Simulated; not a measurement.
`CC[BH][GeH3]` + H₂Se → `CCB[SeH]` + GeH₄  (cleavage of the B–Ge bond)

Computed with an electronic-structure code on PBE0-D4/def2-TZVP structures; ΔE is electronic, products minus reactants. CCSD(T)/CBS is the MP2 limit (def2-TZVPP, def2-QZVPP) plus CCSD(T) − MP2 in def2-TZVPP, frozen cores. DFT in def2-TZVPP. B3LYP here is the variant with VWN-RPA as its local correlation; programs differ in this. For Ge, Se outer-core shells are correlated without core-valence functions, which leaves a few kJ/mol of doubt a bond. Scalar relativity is left out up to krypton. One conformer a species, not always the lowest.

| level | ΔE (kJ/mol) | difference from CCSD(T)/CBS |
| --- | --- | --- |
| PBE-D4 | -98.6 | -0.2 |
| r2SCAN-D4 | -101.1 | -2.7 |
| PBE0-D4 | -98.4 | 0.0 |
| B3LYP-D4 | -97.7 | 0.7 |
| ωB97X-V | -96.3 | 2.1 |
| ωB97M-V | -97.3 | 1.1 |
| B2PLYP | -102.5 | -4.1 |
| PBE | -99.7 | -1.3 |
| r2SCAN | -101.5 | -3.1 |
| PBE0 | -99.5 | -1.1 |
| B3LYP | -99.3 | -0.9 |
| HF/def2-TZVPP | -99.7 | -1.3 |
| MP2/def2-TZVPP | -106.8 | -8.4 |
| SCS-MP2/def2-TZVPP | -104.0 | -5.6 |
| CCSD/def2-TZVPP | -98.0 | 0.4 |
| CCSD(T)/def2-TZVPP | -100.2 | -1.8 |
| HF/def2-QZVPP | -100.1 | -1.7 |
| MP2/def2-QZVPP | -105.8 | -7.4 |
| SCS-MP2/def2-QZVPP | -103.4 | -5.0 |
| HF/CBS(def2) | -100.2 | -1.8 |
| MP2/CBS(def2) | -104.9 | -6.5 |
| CCSD/CBS(def2) | -96.2 | 2.2 |
| CCSD(T)/CBS | -98.4 | 0 |

Largest T1 diagnostic among the species: 0.012.

CCSD(T)/CBS has its own doubt, a few kJ/mol and more with outer-core shells, so smaller differences from it don't rank the levels.

Wall times of runs on species here (3 to 13 atoms): PBE-D4/def2-TZVPP single point (4 runs), 0.8 to 3.4 s each on 2 to 4 threads; r2SCAN-D4/def2-TZVPP single point (4 runs), 1.3 to 6 s each on 2 to 4 threads; PBE0-D4/def2-TZVP vibrational analysis (2 runs), 4.5 to 17 s each on 2 threads; CCSD(T)/def2-TZVPP single point (4 runs), 1.4 s to 4.3 min each on 2 to 4 threads. They ran on AMD EPYC 7R13 or Arm Neoverse V1 (where recorded). Some hosts were shared, so the times are rough. The program was a development build.
